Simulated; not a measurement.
A set of 12 reactions (isomerisation), with CCSD(T)/CBS values in kJ/mol:

```
                                          reaction      ΔE
          `C[CH](C)[Zn][NH2]` → `[CH3][Zn][N](C)C`    51.8
                     `BC(C)(Cl)C=O` → `C=C(Cl)BOC`  -123.0
                 `[SiH3]C1=CCC1` → `C=C1[SiH2]C1C`    43.4
                       `CO[SiH2]CO` → `COC[SiH2]O`   -14.8
                     `BC(C)(Cl)C=O` → `C=CB(Cl)CO`  -124.0
                            `C1CSCO1` → `CCC(=O)S`   -61.4
                             `C1CSCO1` → `OC1CCS1`    17.0
`F[C]1([GeH3])O[SiH2]1` → `F[SiH]1[CH2][GeH2][O]1`  -476.9
                       `FCCOC(F)F` → `COC(F)(F)CF`   -11.4
                     `CO[SiH2]CO` → `C[SiH2]C(O)O`    44.7
                         `OC[SiH2]P` → `C[SiH2]OP`  -174.6
                   `C[SiH2]B(N)Cl` → `N[SiH2]CBCl`    45.7
```

Gas-phase electronic energies from the program, PBE0-D4/def2-TZVP geometries. CCSD(T)/CBS adds triple-zeta CCSD(T) − MP2 to the extrapolated MP2 energy (def2 sets, frozen cores). Functionals use def2-TZVPP. B3LYP here is the variant with VWN-RPA as its local correlation; programs differ in this. For Ge outer-core shells are correlated without core-valence functions, which leaves a few kJ/mol of doubt a bond. Scalar relativity is left out up to krypton. One conformer a species, not always the lowest. Close contacts that the SMILES don't draw, and that count in the energies: Cl···B 2.09 Å in `BC(C)(Cl)C=O`.

(1) Give the mean, mean absolute and largest difference (level minus CCSD(T)/CBS, kJ/mol) for: PBE-D4, PBE0-D4, B3LYP-D4, ωB97X-V, B2PLYP, r2SCAN, PBE0, B3LYP, HF/def2-TZVPP, MP2/def2-TZVPP, SCS-MP2/def2-TZVPP, HF/def2-QZVPP, HF/CBS(def2), MP2/CBS(def2). (Best estimate.)

The largest T1 diagnostic in the set is 0.015, for `F[C]1([GeH3])O[SiH2]1` (customary mark 0.02).

CCSD(T)/CBS is a level of theory with its own doubt, and the functionals carry their triple-zeta basis error, so these figures describe this set and don't rank the functionals.

Results:

(1) The calculation gave: 
```csv
level,mean,mean absolute,largest
PBE-D4,7.8,14.9,50.5
PBE0-D4,5.3,8.0,23.8
B3LYP-D4,0.7,6.9,25.9
ωB97X-V,3.9,5.4,18.8
B2PLYP,-0.7,4.8,-14.8
r2SCAN,1.7,8.0,21.2
PBE0,4.8,7.5,24.6
B3LYP,-0.3,8.1,27.6
HF/def2-TZVPP,-5.9,14.3,-29.0
MP2/def2-TZVPP,-0.6,4.6,-14.5
SCS-MP2/def2-TZVPP,-0.3,4.8,-11.2
HF/def2-QZVPP,-6.4,15.2,-32.6
HF/CBS(def2),-6.4,15.3,-33.1
MP2/CBS(def2),-1.6,4.8,-19.5
```

Wall times of runs on species here (10 to 14 atoms): PBE-D4/def2-TZVPP single point (21 runs), 1.5 to 6.5 s each on 2 to 4 threads; PBE0-D4/def2-TZVPP single point (21 runs), 1.8 to 7.5 s each on 2 to 4 threads; wB97X-V/def2-TZVPP single point (21 runs), 4 to 24 s each on 2 to 4 threads; MP2/def2-QZVPP single point (19 runs), 13 to 45 s each on 4 threads; PBE0-D4/def2-TZVP vibrational analysis (14 runs), 83 s to 5.1 min each on 2 to 4 threads, plus one NVIDIA H100 GPU for one of the runs; CCSD(T)/def2-TZVPP single point (19 runs), 45 s to 13 min each on 4 threads. They ran on various Arm Neoverse and Intel Xeon processors (where recorded). Some hosts and some GPUs were shared with other jobs. The program was a development build.
